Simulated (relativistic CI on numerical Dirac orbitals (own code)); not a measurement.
Fm XXXVII: sensitivity of the levels to the model

Base calculation: Dirac-Coulomb-Breit CI, separate exchange-only KLI orbitals for each configuration, model QED (radiative potential, 1s self-energy scaled to tabulated hydrogen-like ionisation energies), unscaled Slater integrals.

CI space (outside the closed core [Kr] 4d10): 4f¹⁴5s²5p², 4f¹⁴5s5p³, 4f¹⁴5s²5p5d, 4f¹⁴5p⁴, 4f¹⁴5s²5d², 4f¹⁴5s5p²5d, 4f¹⁴5s²5p5f, 4f¹⁴5s²5p5g, 4f¹⁴5s5p²5f, 4f¹⁴5p²5d², 4f¹⁴5s²5f², 4f¹²5s²5p⁴, 4f¹³5s²5p³, 4f¹⁴5p³5d, 4f¹⁴5s5p5d², 4f¹⁴5s5p²5g, 4f¹⁴5s²5d5f, 4f¹³5s5p⁴, 4f¹⁴5s²5p6s, 4f¹⁴5s²5d6s, 4f¹⁴5s²5g², 4f¹⁴5p²5f², 4f¹⁴5s²5p6p, 4f¹⁴5p³5f, 4f¹⁴5s²5d5g, 4f¹⁴5s5p5d5f, 4f¹³5s5p³5d, 4f¹⁴5p³6s, 4f¹³5s²5p5d², 4f¹³5s²5p²5d, 4f¹⁴5s5p5d6s, 4f¹⁴5s²5f6s, 4f¹⁴5s5p²6s, 4f¹⁴5s²5p6d, 4f¹⁴5p²5g², 4f¹⁴5s²6s². Levels of other configurations are missing.

Variants: (1) P86 correlation estimate; (2) QED terms removed; (3) Breit term removed. Shifts of the energy above 4f¹⁴5s²5p² ³P0, in eV, for the lowest level and the first level of each name with at least 55 % of one term (blank where a level changes its place among those of its configuration and J or its character, or is not in the variant):

| Level | Base | Δ(1) | Δ(2) | Δ(3) |
| --- | --- | --- | --- | --- |
| 4f¹⁴5s²5p² ³P0 | 0.000 | 0.000 | 0.000 | 0.000 |
| 4f¹⁴5s²5p² ³P1 | 120.099 | 0.000 | -0.013 | +1.237 |
| 4f¹⁴5s²5p² ¹D2 | 123.196 | +0.001 | -0.012 | +1.256 |
| 4f¹⁴5s²5p² ³P2 | 245.754 | +0.002 | -0.019 | +2.478 |
| 4f¹⁴5s²5p5d ³F°2 | 250.571 | +0.233 | +0.262 | +1.569 |
| 4f¹⁴5s²5p² ¹S0 | 252.575 | +0.003 | -0.017 | +2.470 |
| 4f¹⁴5s5p³ ³D°3 | 328.042 | +0.164 | +1.037 | +1.590 |
| 4f¹⁴5s5p³ ³P°0 | 331.981 | +0.164 | +1.037 | +1.536 |
| 4f¹⁴5s5p³ ¹D°2 | 339.157 | +0.166 | +1.021 | +1.596 |
| 4f¹⁴5s²5p5d ³P°0 | 383.330 | +0.233 | +0.278 | +2.791 |
| 4f¹⁴5s²5p5d ³P°1 | 383.423 | +0.233 | +0.278 | +2.818 |
| 4f¹⁴5s²5p5d ³F°4 | 396.774 | +0.234 | +0.206 | +3.193 |
| 4f¹⁴5s²5p5d ³D°3 | 410.731 | +0.234 | +0.222 | +3.173 |
| 4f¹⁴5s²5p5d ¹P°1 | 412.512 | +0.234 | +0.223 | +3.153 |

At this charge energies of transitions that change n are usually good to better than 1 %, and those within a shell (Δn = 0) to a few per cent.

Ionisation energy from the two ground configurations alone: base 1385.4 eV; P86 correlation estimate 1386.74 eV; Breit term removed 1387.97 eV. The NIST ASD value (theoretical) is 1370 eV.

LS names give the leading component of a level, which can be under half, so a name can repeat, a term be missing and a line seem to break the LS rules.

Time and hardware: 4 timed runs behind this needed 2.4 to 3.2 s of wall time each, on one thread (processor not recorded).
